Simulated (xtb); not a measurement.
C₂H₄N, charge -1, singlet, from a rough starting geometry; GFN2-xTB run with xtb.

Input for xtb:
```
$ xtb mol.xyz --gfn 2 --chrg -1 --opt vtight --json

# file mol.xyz
7

C     -0.26544290    -0.29092100     0.93997604
N     -0.28275845     1.04128859     0.19173882
C     -0.24004971    -0.32821091    -0.50248217
H      0.71560737     1.35969769     0.24059520
H     -1.18457722    -0.50458035    -1.08983627
H      0.65302281    -0.59715865     1.46841108
H      0.62569944    -0.59114831    -1.09001500
```

The log (banner, timings and long lists left out):

```
   ID    Z sym.   atoms
    1    6 C      1, 3
    2    7 N      2
    3    1 H      4-7

           -------------------------------------------------
          |                Calculation Setup                |
           -------------------------------------------------

           -------------------------------------------------
          |                 G F N 2 - x T B                 |
           -------------------------------------------------

          ...................................................
          :                      SETUP                      :
          :.................................................:
          :  # basis functions                  16          :
          :  # atomic orbitals                  16          :
          :  # shells                           10          :
          :  # electrons                        18          :
          :  max. iterations                   250          :
          :  Hamiltonian                  GFN2-xTB          :
          :  restarted?                      false          :
          :  GBSA solvation                  false          :
          :  PC potential                    false          :
          :  electronic temp.          300.0000000     K    :
          :  accuracy                    1.0000000          :
          :  -> integral cutoff          0.2500000E+02      :
          :  -> integral neglect         0.1000000E-07      :
          :  -> SCF convergence          0.1000000E-05 Eh   :
          :  -> wf. convergence          0.1000000E-03 e    :
          :  Broyden damping             0.4000000          :
          :  net charge                         -1          :
          :  unpaired electrons                  0          :
          ...................................................

 iter      E             dE          RMSdq      gap      omega  full diag
   1     -9.3264775 -0.932648E+01  0.445E+00    6.69       0.0  T
   2     -9.3691770 -0.426995E-01  0.294E+00    5.52       1.0  T
   3     -9.3723883 -0.321139E-02  0.155E+00    5.86       1.0  T
   4     -9.3726988 -0.310415E-03  0.267E-01    5.83       1.0  T
   5     -9.3728044 -0.105677E-03  0.120E-01    5.83       1.0  T
   6     -9.3728125 -0.808512E-05  0.454E-02    5.85       1.0  T
   7     -9.3728129 -0.343527E-06  0.682E-03    5.85       5.5  T
   8     -9.3728129 -0.207596E-07  0.349E-03    5.85      10.8  T
   9     -9.3728129 -0.290133E-07  0.358E-04    5.85     105.7  T
[...]
         :: total energy              -9.277299526949 Eh    ::
 * total energy  :    -9.2772995 Eh     change       -0.2474465E-10 Eh
 * total energy  :    -9.2887481 Eh     change       -0.1144860E-01 Eh
 * total energy  :    -9.2902666 Eh     change       -0.1518435E-02 Eh
 * total energy  :    -9.2905501 Eh     change       -0.2834961E-03 Eh
 * total energy  :    -9.2905967 Eh     change       -0.4660694E-04 Eh
 * total energy  :    -9.2906086 Eh     change       -0.1197262E-04 Eh
 * total energy  :    -9.2906109 Eh     change       -0.2241263E-05 Eh
 * total energy  :    -9.2906111 Eh     change       -0.2645200E-06 Eh
 * total energy  :    -9.2906112 Eh     change       -0.7347589E-08 Eh
   *** GEOMETRY OPTIMIZATION CONVERGED AFTER 9 ITERATIONS ***
         :: total energy              -9.290611154082 Eh    ::
[...]
             Fermi-level            0.0741654 Eh            2.0181 eV

     #   Z          covCN         q      C6AA      α(0)
     1   6 C        2.791    -0.270    35.370     9.742
     2   7 N        2.669    -0.381    29.838     8.113
     3   6 C        3.729     0.051    19.816     6.355
     4   1 H        0.859     0.017     2.804     2.623
     5   1 H        0.923    -0.095     5.391     3.631
     6   1 H        0.910    -0.192    10.231     5.003
     7   1 H        0.921    -0.130     6.745     4.062

 Mol. C6AA /au·bohr⁶  :        656.081465
 Mol. C8AA /au·bohr⁸  :      13328.616567
 Mol. α(0) /au        :         39.529299

Wiberg/Mayer (AO) data.
largest (>0.10) Wiberg bond orders for each atom

 ---------------------------------------------------------------------------
     #   Z sym  total        # sym  WBO       # sym  WBO       # sym  WBO
 ---------------------------------------------------------------------------
     1   6 C    2.868 --     3 C    0.975     6 H    0.945     2 N    0.905
     2   7 N    2.888 --     3 C    0.983     4 H    0.977     1 C    0.905
     3   6 C    3.877 --     2 N    0.983     1 C    0.975     5 H    0.967
                             7 H    0.950
     4   1 H    1.000 --     2 N    0.977
     5   1 H    0.991 --     3 C    0.967
     6   1 H    0.963 --     1 C    0.945
     7   1 H    0.983 --     3 C    0.950
 ---------------------------------------------------------------------------

Topologies differ in total number of bonds
Writing topology from bond orders to xtbtopo.mol

molecular dipole:
                 x           y           z       tot (Debye)
 q only:        0.154      -0.084      -0.757
   full:        1.092      -0.036      -1.326       4.368
molecular quadrupole (traceless):
                xx          xy          yy          xz          yz          zz
 q only:        1.364       0.827       0.506      -0.491       0.254      -1.870
  q+dip:        2.559       1.216      -0.343       1.869       0.855      -2.216
   full:        2.012       1.351       0.181       2.107       1.023      -2.194

optimized geometry written to: xtbopt.xyz

           -------------------------------------------------
          | TOTAL ENERGY               -9.290611154082 Eh   |
          | GRADIENT NORM               0.000022769964 Eh/α |
          | HOMO-LUMO GAP               6.935680757133 eV   |
           -------------------------------------------------

normal termination of xtb
```
